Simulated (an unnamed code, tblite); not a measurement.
Two members of one family (Same ligands, another metal), computed with the unnamed code in the gas phase. HOMO and LUMO are taken over both spins. Names give formal oxidation states. The structures are stationary points that may keep the symmetry of their start. Remarks come from the PBE and PBE0 runs and from stability tests at other levels; not every state was tested.

First: Mn(S2CMe)3 (quintet, charge 0, PBE-D4/def2-SVP geometry).

Cartesian coordinates in Å:
```
Mn 0.0735 0.0362 -0.0554
S 0.6565 2.0501 1.4827
C 1.2205 0.7820 2.4467
C 1.7799 1.0373 3.8201
S 1.1141 -0.8398 1.8902
H 2.5262 0.2701 4.1034
H 2.2268 2.0482 3.8808
H 0.9527 0.9893 4.5618
S -0.5848 1.1799 -2.0468
C 1.0462 0.9598 -2.4922
C 1.5777 1.4825 -3.7904
S 2.0574 0.1533 -1.3796
H 2.3727 0.8208 -4.1861
H 0.7659 1.5936 -4.5365
H 2.0293 2.4847 -3.6249
S -2.1344 -0.2226 0.7832
C -2.1635 -1.7391 -0.0252
C -3.4274 -2.5540 0.0193
S -0.8110 -2.2705 -0.8867
H -3.2053 -3.6295 -0.1144
H -3.9813 -2.3917 0.9652
H -4.0918 -2.2403 -0.8154
```

```csv
level,HOMO (eV),LUMO (eV),gap (eV)
PBE-D4/def2-SVP,-4.12,-3.71,0.41
PBE-D4/def2-TZVP,-4.21,-3.77,0.44
r2SCAN-D4/def2-TZVP,-4.61,-4.01,0.60
PBE0-D4/def2-SVP,-5.74,-3.57,2.16
PBE0-D4/def2-TZVP,-5.74,-3.53,2.21
```

Metal–donor distances: 6 × S 2.37 to 2.61 Å. The relaxed triplet lies at -0.31 eV (PBE-D4/def2-TZVP) to 0.49 eV (PBE0-D4/def2-TZVP) from the quintet, so the order hangs on the level. Remarks: triplet lower at PBE, spin-contaminated (⟨S²⟩ up to 6.19).

Second: V(S2CMe)3 (triplet, charge 0, PBE-D4/def2-SVP geometry).

Cartesian coordinates in Å:
```
V -0.001 -0.027 0.000
S -1.671 1.442 -0.966
C -1.733 0.270 -2.207
C -2.605 0.459 -3.412
S -0.725 -1.099 -2.052
H -2.913 -0.517 -3.835
H -3.498 1.066 -3.164
H -2.037 1.003 -4.198
S 0.186 1.098 2.138
C -1.043 0.015 2.619
C -1.645 0.083 3.992
S -1.600 -1.112 1.465
H -2.011 -0.912 4.312
H -0.916 0.475 4.727
H -2.517 0.773 3.979
S 1.936 0.988 -1.048
C 2.768 -0.364 -0.416
C 4.252 -0.510 -0.579
S 1.858 -1.515 0.457
H 4.545 -1.578 -0.601
H 4.602 -0.001 -1.498
H 4.767 -0.039 0.286
```

Q: Estimate the same table for the second.

A: 
```tsv
level	HOMO (eV)	LUMO (eV)	gap (eV)
PBE-D4/def2-SVP	-4.59	-4.09	0.50
PBE-D4/def2-TZVP	-4.64	-4.17	0.47
r2SCAN-D4/def2-TZVP	-5.13	-4.09	1.04
PBE0-D4/def2-SVP	-6.54	-2.85	3.70
PBE0-D4/def2-TZVP	-6.53	-2.86	3.67
```

Metal–donor distances: 6 × S 2.42 to 2.43 Å. Remarks: restricted SCF unstable in HF (singlet).

Time and hardware: 32 timed runs behind this (inputs of 22 atoms), on 1 to 8 threads of Arm Neoverse N1 or Arm Neoverse V2. For example: PBE-D4/def2-SVP single point in the unnamed code (2 runs), 7 to 17 s each on 8 threads; PBE-D4/def2-TZVP single point in the unnamed code (6 runs), 16 to 87 s each on 8 threads; PBE-D4/def2-SVP relaxation in the unnamed code (2 runs), 39 to 50 s each on 8 threads; PBE0-D4/def2-TZVP single point in the unnamed code (5 runs), 74 s to 11 min each on 8 threads. The times give a sense of scale, and aren't a controlled comparison. The hosts were shared, and the unnamed code was a development build.
